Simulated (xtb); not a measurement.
H₄As₂F₄Ga₂, singlet, at a GFN2-xTB geometry (such geometries of metal compounds can be far from the true shape).

Here is a job for xtb.
```
$ xtb mol.xyz --gfn 1 --json

# file mol.xyz
12

Ga     1.26531324     1.17305256     0.54146804
Ga    -0.96081441    -1.08955435    -0.41090801
As     0.32204040     3.33058346     0.07443057
H     -0.22281434     3.36374378     1.48172250
H     -0.90975277     2.61474262    -0.38571392
F      2.73892581     0.41405079     1.17682113
F      0.72150626    -0.11475080    -1.06864127
As    -0.84601771    -3.47434229    -0.41827585
H     -1.55210633    -3.47678547     0.91491276
H      0.47260851    -3.35986031     0.28907711
F     -0.19809595    -0.14818381     1.27370445
F     -2.14413035     0.18374569    -0.82638047
```

Question: What does this run give for the dipole moment, total energy, partial charges in atom order?

Answer: 
| Quantity | Result |
|---|---|
| dipole moment | 1.61 D |
| total energy | -30.3451 Eh |
| partial charges in atom order | Ga1 0.58, Ga2 0.58, As3 0.09, H4 0.02, H5 0.05, F6 -0.36, F7 -0.36, As8 0.09, H9 0.02, H10 0.03, F11 -0.36, F12 -0.38 |
